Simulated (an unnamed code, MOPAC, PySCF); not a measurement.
Energy landscape of H2N (cation, charge +1), singlet (an excited state: the ground state is a triplet): symmetric bend, bond length relaxed. Scanned: H-N-H angle. Other coordinates (N-H bond length) were minimised at B3LYP/def2-TZVP.

- r2SCAN/def2-TZVP (PySCF)
- MP2/aug-cc-pVQZ = MP2 on RHF/aug-cc-pVQZ, frozen core run with the unnamed code
- AM1, restricted, heats of formation (MOPAC)

All three methods start from one closed-shell determinant. Towards 180° the lone pair and the empty p orbital become degenerate and the singlet (¹Δg when linear) needs two configurations, so the near-linear points do not give a reliable barrier to linearity.

Energies in kJ/mol, each method relative to its own lowest point.

```csv
a / °,r2SCAN,MP2/aug-cc-pVQZ,AM1
180,102.4,107.0,78.7
169.60,97.6,101.6,74.3
161.60,87.9,90.9,65.6
153.60,74.1,75.9,53.4
145.60,57.6,58.3,…
137.60,40.4,40.2,24.9
129.60,24.2,23.6,…
121.60,11.0,10.3,3.7
113.60,…,2.0,0.0
105.60,0.0,0.0,…
97.60,4.8,5.5,…
89.60,17.8,19.4,32.0
81.60,39.7,42.4,59.4
73.60,71.0,74.9,95.1
65.60,111.8,117.2,138.4
60,146.2,152.8,172.9
```

Problem. Some entries are withheld; supply them.

Solution. 
- 145.60, AM1: 39.2
- 129.60, AM1: 12.5
- 113.60, r2SCAN: 2.5
- 105.60, AM1: 2.9
- 97.60, AM1: 13.3
